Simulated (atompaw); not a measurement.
# How hard is this hafnium (Hf) PAW (atompaw) potential?

Hf, PAW, made with atompaw 4.2.0.5 (LDA (PW92), scalar-relativistic). Core [Kr] 4d10 4f14, reference 5s2 5p6 5d2 6s1.75 6p0.25. Waves: 5s (bound): rc 1.30 bohr; 6s (bound): rc 1.80 bohr; 5p (bound): rc 1.85 bohr; 6p (bound): rc 3.00 bohr; 5d (bound): rc 3.00 bohr; 5d channel at 1.6 Ry: rc 3.00 bohr. Local part: ultrasoft scheme with l = 3 at 0 Ry, radius 2.85 bohr. Core correction: smooth core density matched at 2.20 bohr. Augmentation charge: besselshape compensation charge, radius 2.60 bohr; PAW radius 3.00 bohr; waves and projectors: custom rrkj vanderbiltortho.

The pseudo-atom Hamiltonian at the reference potential is diagonalised in spherical Bessel functions j_l(qr) that vanish at 20 bohr, with q² up to the cutoff. All-electron valence levels (Ry): 5s -4.9655, 6s -0.4049, 5p -2.6532, 6p -0.1221, 5d -0.2343.

How do the lowest levels (Ry) of each channel move with the cutoff, and are there ghosts?

| cutoff (Ry) | s #1 | s #2 | s #3 | p #1 | p #2 | d #1 | d #2 | f #1 | f #2 | Σ f·Δε (mRy) |
| --- | --- | --- | --- | --- | --- | --- | --- | --- | --- | --- |
| 8 | -4.8511 | -0.3478 | -0.0055 | -1.6347 | -0.1220 | -0.2251 | 0.0450 | 0.0949 | 0.2095 | 6458.0 |
| 12 | -4.9395 | -0.3751 | -0.0090 | -2.4634 | -0.1221 | -0.2341 | 0.0448 | 0.0949 | 0.2095 | 1242.9 |
| 21 | -4.9627 | -0.4009 | -0.0121 | -2.6498 | -0.1221 | -0.2343 | 0.0448 | 0.0949 | 0.2095 | 32.6 |
| 30 | -4.9642 | -0.4047 | -0.0125 | -2.6526 | -0.1221 | -0.2343 | 0.0448 | 0.0949 | 0.2095 | 6.2 |
| 45 | -4.9652 | -0.4049 | -0.0125 | -2.6531 | -0.1221 | -0.2344 | 0.0448 | 0.0949 | 0.2095 | 1.0 |
| 55 | -4.9652 | -0.4049 | -0.0125 | -2.6531 | -0.1221 | -0.2344 | 0.0448 | 0.0949 | 0.2095 | 0.8 |
| 400 | -4.9655 | -0.4049 | -0.0125 | -2.6532 | -0.1221 | -0.2344 | 0.0448 | 0.0949 | 0.2095 | 0.0 |

Result: no extra level below or beside the all-electron valence levels (s, p, d, f tested); 10 mRy is reached at 30 Ry and 1 mRy at 45 Ry.

Run time: the atompaw run behind this needed 17 s of wall time on one thread (processor not recorded).
